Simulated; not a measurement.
# Reading a saddle point

A first-order saddle point of C2H7BOS, singlet, PBE0-D4/def2-TZVP, with one imaginary mode of 1183i cm⁻¹:

```tsv
atom	x (Å)	y (Å)	z (Å)
B1	-0.4121	0.0383	0.9276
O2	-0.1452	1.0432	-0.1619
C3	0.7920	0.8089	-1.2154
S4	-0.2072	0.9950	2.3615
H5	0.0863	1.6920	0.7732
C6	-0.7360	-1.4273	0.5232
H7	0.7896	1.6796	-1.8683
H8	0.4723	-0.0704	-1.7740
H9	1.7915	0.6467	-0.8052
H10	-1.5244	-1.4689	-0.2357
H11	-1.0508	-2.0180	1.3828
H12	0.1439	-1.9189	0.0921
```

Basis: def2-TZVPP and def2-QZVPP; cores frozen in the correlated methods. Extrapolation: Hartree–Fock as exp(−7.88 √X), correlation as X^−2.97.

Question: Which contacts change along the imaginary mode, and what lies on either side? (A judgement: the text doesn't fix the answer.)

Answer: Computed: The step is C₂H₇BOS ([CH3][O][B]([CH3])[SH]) → CH₃BS ([CH3][B][S]) + CH₄O ([CH3][OH]) (still joined by a long B–O bond), with the molecules in contact on both sides. Shortening one way: O2–H5; lengthening the same way: B1–O2, S4–H5.
```
 pair  one side (Å)  saddle (Å)  other side (Å)
O2–H5          2.59        1.16            0.98
B1–O2          1.36        1.51            1.61
S4–H5          1.34        1.76            2.35
```

Question: Which side is lower, and how far does the saddle lie above each? (To be estimated.)

Answer: The calculation gives: The side with B1–O2, S4–H5 short is lower by 35.59 kcal/mol; the saddle lies 42.08 kcal/mol above it and 6.49 kcal/mol above the other (CCSD(T) at an estimated basis limit (MP2 extrapolated from triple and quadruple zeta, plus CCSD(T) − MP2 in triple zeta); electronic energies).

No T1 diagnostic of these runs exceeds 0.015.

Labels in which every atom is bracketed show which atoms are joined, not bond orders.

For scale, one of the runs: CCSD(T)/def2-TZVPP, 264 basis functions, launched by `dft run in.yaml --threads 8 --pin off --events-out ev --progress --plain --max-ram 19148MiB`. The run took 76 s on 8 CPU threads of an Arm Neoverse V2 (shared host), with 6.6 GiB of host memory at its peak.
